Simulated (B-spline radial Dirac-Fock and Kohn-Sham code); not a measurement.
## Energy-loss ionisation edge O1 of Ba

System: neutral barium, configuration [Xe] 6s2. The computed values come from a radial finite-basis atomic code: the first Born approximation with generalised oscillator strengths from a Dirac-Hartree-Slater potential (longitudinal and transverse terms; continuum final states only, so no white lines or fine structure). The edge is taken at 37.79 eV (orbital energy of the model).

Generalised oscillator strength df/dE of the whole subshell in 10⁻³ per eV, against momentum transfer:

| q (1/a₀) | 15 eV above | 100 eV above | 150 eV above | 200 eV above |
| --- | --- | --- | --- | --- |
| 0.0400 | 1.16 | 0.884 | 0.608 | 0.444 |
| 0.0527 | 1.17 | 0.884 | 0.608 | 0.444 |
| 0.0695 | 1.18 | 0.884 | 0.608 | 0.444 |
| 0.0916 | 1.19 | 0.884 | 0.608 | 0.444 |
| 0.121 | 1.22 | 0.884 | 0.609 | 0.445 |
| 0.159 | 1.28 | 0.883 | 0.610 | 0.446 |
| 0.210 | 1.38 | 0.883 | 0.611 | 0.447 |
| 0.277 | 1.61 | 0.882 | 0.613 | 0.449 |
| 0.365 | 2.08 | 0.880 | 0.617 | 0.452 |
| 0.481 | 3.15 | 0.877 | 0.623 | 0.459 |
| 0.634 | 5.56 | 0.870 | 0.633 | 0.470 |
| 0.836 | 10.6 | 0.860 | 0.650 | 0.489 |
| 1.10 | 19.0 | 0.871 | 0.676 | 0.523 |
| 1.45 | 25.4 | 1.14 | 0.726 | 0.586 |
| 1.91 | 18.6 | 3.33 | 0.952 | 0.719 |
| 2.52 | 4.60 | 12.4 | 2.92 | 1.19 |
| 3.33 | 0.281 | 13.2 | 11.4 | 4.93 |
| 4.39 | 0.0646 | 1.44 | 5.11 | 8.81 |
| 5.78 | 0.0137 | 0.0176 | 0.0941 | 0.429 |
| 7.62 | 0.0203 | 0.0371 | 0.0446 | 0.0488 |
| 10.0 | 0.00187 | 0.00576 | 0.00924 | 0.0141 |
| 13.2 | 7.63e-05 | 0.000153 | 0.000181 | 0.000208 |
| 17.5 | 9.49e-05 | 0.000252 | 0.000349 | 0.000451 |
| 23.0 | 6.61e-06 | 1.92e-05 | 2.81e-05 | 3.83e-05 |
| 30.3 | 8.01e-07 | 2.01e-06 | 2.67e-06 | 3.28e-06 |
| 40.0 | 6.52e-07 | 1.74e-06 | 2.38e-06 | 3.04e-06 |

As q goes to zero the values tend to the optical oscillator strength. At 200 eV above the edge the largest value on this grid is at q = 4.39 per a₀; a free electron at rest would take up the loss of 238 eV at q = 4.18 per a₀, where the Bethe ridge forms once the loss is well above the edge energy.
